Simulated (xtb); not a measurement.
CH5S, charge +1, singlet, geometry from GFN2-xTB, atoms displaced at random by about 0.06 Å a coordinate; xtb 6.7.1 with GFN2-xTB.

Starting point, a job that works:

Here is a job for xtb.
```
$ xtb mol.xyz --gfn 2 --chrg 1 --uhf 0 --opt --json

# file mol.xyz
7

C     -1.09857331    -0.22095133     0.33583874
S      0.59892499     0.08022143    -0.35372243
H     -1.80074272     0.45616975    -0.21997479
H     -1.45571377    -1.22668250     0.11738173
H     -1.23452530     0.19117438     1.40525937
H      0.83367500     1.16007028     0.41205725
H      1.21539958    -0.66324266     0.72302158
```

It converges to -7.45109 Eh.

Edit:
```diff
-$ xtb mol.xyz --gfn 2 --chrg 1 --uhf 0 --opt --json
+$ xtb mol.xyz --gfn 3 --chrg 1 --uhf 0 --opt --json
```

Problem. What happens when this is run?

Solution. --gfn 3 names no method. The program accepts it and gives the same energy as the correct input, -7.45109 Eh, so here the slip does no harm.

Edit:
```diff
-$ xtb mol.xyz --gfn 2 --chrg 1 --uhf 0 --opt --json
+$ xtb mol.xyz --gfn 2 --chrg 1 --uhf 0 --opt --iterations 3 --json
```

Problem. What does the program do after this edit?

Solution. --iterations 3 is too few SCF cycles. The run doesn't converge: `-1- scf: Self consistent charge iterator did not converge`.

Edit:
```diff
-$ xtb mol.xyz --gfn 2 --chrg 1 --uhf 0 --opt --json
+$ xtb mol.xyz --gfn 2 --chrg 1 --uhf 0 --opt --charge=0 --json
```

Problem. Predict the outcome of the edited job.

Solution. An option is misspelt. The program ignores the option; the run is otherwise unchanged.
